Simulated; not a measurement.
Results of a calculation; reference values are marked as such.
Am V, 91 electrons, occupied as [Rn] 5f5 (the NIST ground configuration). Code: a radial shooting solver on a logarithmic mesh with Libxc functionals. Model: Dirac Kohn-Sham, PBE, spin-unpolarised, spherical densities, finite nucleus; open shells fill j = l - 1/2 first; Fermi nuclear charge, rms radius 5.9048 fm.

X-ray form factor f0, the Fourier transform of the density (f0(0) = 91):

sin(theta)/lambda (1/angstrom)  f0 (electrons)
0.05                                    90.156
0.1                                     87.770
0.15                                    84.222
0.2                                     79.998
0.25                                    75.551
0.3                                     71.214
0.4                                     63.500
0.5                                     57.178
0.6                                     51.908
0.8                                     43.431
1                                       36.937
1.25                                    30.689
1.5                                     25.717
2                                       18.666

Run time: the calculation behind this took 0.25 s on one thread (processor not recorded).
